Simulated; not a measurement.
C₁₀H₂₄HfN₄⁻, that is cis-HfMe2(amdMe)2 with one electron more. Charge -1, multiplicity 2. Geometry PBE-D4/def2-SVP, that of the neutral singlet; atoms count from 1.

```xyz
39

Hf    0.328    0.626    0.159
C     2.207    1.500   -0.764
H     2.381    1.178   -1.817
H     3.136    1.253   -0.200
H     2.139    2.614   -0.786
C     0.274    1.923    1.992
H     0.410    2.994    1.717
H     1.071    1.670    2.728
H    -0.698    1.844    2.533
N     1.448   -1.320   -0.052
C     2.596   -1.836   -0.753
C     1.078   -1.784    1.157
C     1.803   -2.913    1.849
N     0.054   -1.099    1.669
C    -0.461   -1.306    2.998
H     3.552   -1.726   -0.186
H     2.723   -1.287   -1.706
H     2.490   -2.917   -1.007
H     2.834   -2.595    2.113
H     1.902   -3.783    1.170
H     1.292   -3.236    2.773
H    -1.375   -0.695    3.136
H     0.251   -1.004    3.804
H    -0.748   -2.366    3.190
N    -0.854    1.841   -1.315
C    -0.787    3.059   -2.082
C    -1.820    0.921   -1.486
C    -2.959    1.102   -2.457
N    -1.628   -0.150   -0.713
C    -2.485   -1.306   -0.674
H    -0.726    2.881   -3.182
H     0.122    3.623   -1.796
H    -1.661    3.731   -1.907
H    -2.569    1.134   -3.496
H    -3.469    2.070   -2.278
H    -3.701    0.286   -2.386
H    -2.113   -1.992    0.112
H    -2.497   -1.875   -1.634
H    -3.543   -1.058   -0.423
```

In the def2 sets Hf takes a core potential; there is no spin–orbit coupling. Single mean-field runs in def2-TZVP are fitted with def2-universal-jkfit. The highest occupied level of the charge -1 doublet lies above zero (up to 2.28 eV). By energy differences it is unbound by 0.95 eV (vertical, to the charge 0 singlet, at PBE0-D4/def2-TZVP) and held by the finite basis.

Q: Estimate the Mulliken populations of the heavy atoms from the PBE0/def2-TZVP orbitals of the program.

A: 
```json
{"atom": "Hf1", "charge (e)": "1.17", "spin (α − β)": "0.47", "d electrons": "1.83"}
{"atom": "C2", "charge (e)": "-0.83", "spin (α − β)": "-0.01", "d electrons": "–"}
{"atom": "C6", "charge (e)": "-0.79", "spin (α − β)": "-0.03", "d electrons": "–"}
{"atom": "N10", "charge (e)": "-0.31", "spin (α − β)": "-0.04", "d electrons": "–"}
{"atom": "C11", "charge (e)": "-0.30", "spin (α − β)": "0.00", "d electrons": "–"}
{"atom": "C12", "charge (e)": "0.25", "spin (α − β)": "0.15", "d electrons": "–"}
{"atom": "C13", "charge (e)": "-0.41", "spin (α − β)": "-0.03", "d electrons": "–"}
{"atom": "N14", "charge (e)": "-0.35", "spin (α − β)": "0.05", "d electrons": "–"}
{"atom": "C15", "charge (e)": "-0.30", "spin (α − β)": "-0.01", "d electrons": "–"}
{"atom": "N25", "charge (e)": "-0.38", "spin (α − β)": "0.02", "d electrons": "–"}
{"atom": "C26", "charge (e)": "-0.30", "spin (α − β)": "0.00", "d electrons": "–"}
{"atom": "C27", "charge (e)": "0.26", "spin (α − β)": "0.31", "d electrons": "–"}
{"atom": "C28", "charge (e)": "-0.43", "spin (α − β)": "-0.05", "d electrons": "–"}
{"atom": "N29", "charge (e)": "-0.33", "spin (α − β)": "-0.01", "d electrons": "–"}
{"atom": "C30", "charge (e)": "-0.32", "spin (α − β)": "0.00", "d electrons": "–"}
```
Mulliken values and Mayer orders depend strongly on the basis.

Q: Where does the spin sit?

A: Summed by element: Hf 0.47, C 0.35, H 0.17, N 0.02, of 1 unpaired in all. Largest on single atoms: Hf1 0.47, C27 0.31, C12 0.15.

Q: And the Mayer bond orders between bonded heavy atoms (over 0.3)?

A: Hf1–C2 0.68 (2.27 Å); Hf1–C6 0.73 (2.25 Å); Hf1–N10 0.63 (2.26 Å); Hf1–N14 0.54 (2.31 Å); Hf1–N25 0.70 (2.25 Å); Hf1–N29 0.69 (2.28 Å); N10–C11 1.00 (1.44 Å); N10–C12 1.34 (1.35 Å); C12–C13 0.97 (1.51 Å); C12–N14 1.34 (1.33 Å); N14–C15 0.99 (1.44 Å); N25–C26 1.01 (1.44 Å); N25–C27 1.25 (1.34 Å); C27–C28 0.98 (1.51 Å); C27–N29 1.28 (1.34 Å); N29–C30 0.99 (1.44 Å).
